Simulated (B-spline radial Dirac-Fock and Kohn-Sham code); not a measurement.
## X-ray scattering factor of Es⁹³⁺

System: Es⁹³⁺, configuration [He] 2s2 2p2.

Calculated with an atomic code on a B-spline grid, using Dirac-Fock densities. f₀ is the Fourier transform of the spherical electron density, S the Waller-Hartree incoherent function, and s = sin θ/λ.

```
s (Å⁻¹)     f₀      S
      0  6.000  0.000
   0.05  6.000  0.000
    0.1  5.999  0.001
   0.15  5.998  0.003
    0.2  5.997  0.005
   0.25  5.995  0.008
    0.3  5.992  0.011
   0.35  5.990  0.015
    0.4  5.986  0.020
   0.45  5.983  0.025
    0.5  5.979  0.031
    0.6  5.970  0.045
    0.7  5.959  0.061
    0.8  5.946  0.080
    0.9  5.932  0.101
      1  5.916  0.124
    1.1  5.899  0.149
    1.2  5.880  0.177
    1.4  5.838  0.239
    1.6  5.790  0.309
    1.8  5.736  0.386
      2  5.676  0.471
    2.5  5.507  0.709
      3  5.310  0.978
    3.5  5.093  1.266
      4  4.860  1.564
      5  4.370  2.154
      6  3.882  2.692
```

f₀ starts at the number of electrons, 6. The sum of ⟨r²⟩ over the electrons is 0.01147 bohr².
